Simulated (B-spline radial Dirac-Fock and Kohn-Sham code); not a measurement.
**Magnetic form factor of the 4f shell of No⁴⁹⁺**

System: the No⁴⁹⁺ ion, configuration [Kr] 4d10 4f7.

Input of the calculation (task.json; shells as n, l, electrons):

```json
{"items": [{
  "Z": 102,
  "q": 49,
  "cfg": [[1, 0, 2], [2, 0, 2], [2, 1, 6], [3, 0, 2], [3, 1, 6], [3, 2, 10], [4, 0, 2], [4, 1, 6], [4, 2, 10], [4, 3, 7]],
  "A": 259,
  "rrms": 5.8989,
  "do": ["scatter"],
  "s": [0.0, 0.05, 0.06, 0.07, 0.09, 0.11, 0.14, 0.17, 0.21, 0.26, 0.32, 0.39, 0.48, 0.59, 0.72, 0.89, 1.09, 1.34, 1.65, 2.02, 2.49, 3.06, 3.76],
  "pz": [0, 0.1, 0.2, 0.3, 0.4, 0.5, 0.6, 0.8, 1.0, 1.2, 1.4, 1.6, 1.8, 2.0, 2.5, 3.0, 4.0, 5.0, 7.0, 10.0, 15.0, 20.0, 30.0, 40.0, 60.0, 100.0],
  "hv_scatter": [1000, 10000, 17479.3, 20000, 50000, 100000, 200000, 500000]
}]}
```

Command: `python xray_run.py task.json out`

Level of theory: relativistic Hartree-Fock (Dirac-Fock) wave functions, averaged over the configuration; a B-spline atomic structure program. ⟨j_K⟩ is the integral of the 4f radial density with the spherical Bessel function j_K(4πsr), s = sin θ/λ.

Hund's rules give S = 7/2, L = 0, J = 7/2 for 4f7, so g = 2.000, and the dipole approximation is F = ⟨j0⟩ + C₂⟨j2⟩ with C₂ = (2 − g)/g = 0.000.

```csv
s (Å⁻¹),⟨j0⟩,⟨j2⟩,⟨j4⟩,⟨j6⟩,F (dipole)
0,1.0000,0.0000,0.0000,0.0000,1.0000
0.05,0.9985,0.0006,0.0000,0.0000,0.9985
0.06,0.9979,0.0008,0.0000,0.0000,0.9979
0.07,0.9971,0.0012,0.0000,0.0000,0.9971
0.09,0.9952,0.0019,0.0000,0.0000,0.9952
0.11,0.9929,0.0028,0.0000,0.0000,0.9929
0.14,0.9885,0.0046,0.0000,0.0000,0.9885
0.17,0.9831,0.0067,0.0000,0.0000,0.9831
0.21,0.9743,0.0102,0.0000,0.0000,0.9743
0.26,0.9608,0.0155,0.0001,0.0000,0.9608
0.32,0.9412,0.0232,0.0002,0.0000,0.9412
0.39,0.9139,0.0338,0.0005,0.0000,0.9139
0.48,0.8724,0.0496,0.0010,0.0000,0.8724
0.59,0.8133,0.0716,0.0022,0.0000,0.8133
0.72,0.7344,0.0997,0.0047,0.0001,0.7344
0.89,0.6222,0.1370,0.0099,0.0004,0.6222
1.09,0.4871,0.1767,0.0194,0.0013,0.4871
1.34,0.3296,0.2130,0.0360,0.0037,0.3296
```

Radial moments of the shell: ⟨r²⟩ = 0.08011, ⟨r⁴⟩ = 0.01019, ⟨r⁶⟩ = 0.001892 in powers of bohr.
